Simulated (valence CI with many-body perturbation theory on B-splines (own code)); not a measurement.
# Questions on Ac83+

Level of theory: relativistic CI+MBPT: four valence electrons over a frozen Dirac-Fock core [He], radial functions for each j: 9 s, 9 p, 8 d, 6 f, 3 g, 1 h, with the one-electron correlation potential Σ1, the two-electron term Σ2, the three-electron term Σ3, Breit, model QED; selected CI, second order for the rest, scaled by the run's own slope (own B-spline code, finite nucleus).

The last digits are not significant, and no measured levels were compared; by estimate large intervals hold to a few tenths of a per cent, small ones and those within an open d or f shell to about a per cent.

Levels are named by their leading jj configuration (3d3/2^4 stands for four electrons in 3d with j = 3/2), which in mixed levels can hold well under half, so a name can repeat and another be missing.

Rates and lifetimes use the calculated energies. Strong lines usually hold to 10 to 20 %, long lifetimes can be off by a factor of two.

Problem. What is the ground level?

Solution. (2s^2 2p1/2^2) J=0, composition 68 % 2s2 2p2 3P + 32 % 2s2 2p2 1S.

Problem. How well does LS coupling describe the low levels?

Solution. Among the lowest 20 levels the leading LS term, summed over configurations, holds 67 % on average. For single configurations the figures are 67 % in LS and 100 % in jj coupling. Terms mix most in the J = 1 level at 31612 × 10³ cm⁻¹, where the leading one holds 32 %.

Problem. Name the longest-lived excited levels whose lifetime is computed, and their main decay.

Solution. (2s^2 2p1/2 2p3/2) J=2 at 27475 × 10³ cm⁻¹ lives 367 ps, mostly by E2 to (2s^2 2p1/2^2) J=0; (2s 2p1/2^2 2p3/2) J=2 at 30694 × 10³ cm⁻¹ lives 18.1 ps, mostly by E1 to (2s^2 2p1/2 2p3/2) J=1; (2s^2 2p1/2 2p3/2) J=1 at 27337 × 10³ cm⁻¹ lives 4.41 ps, mostly by M1 to (2s^2 2p1/2^2) J=0.

Problem. Where does the other parity begin?

Solution. At (2s 2p1/2^2 2p3/2) J=2, 30694 × 10³ cm⁻¹.

Problem. What are the static dipole polarisabilities of the lowest levels?

Solution. (2s^2 2p1/2^2) J=0 2.37e-05 bohr³, of which the core gives 8.67e-08.

Time and hardware: the run behind this needed 19 s on one thread of Arm Neoverse V1. The host was shared, so the time is rough.
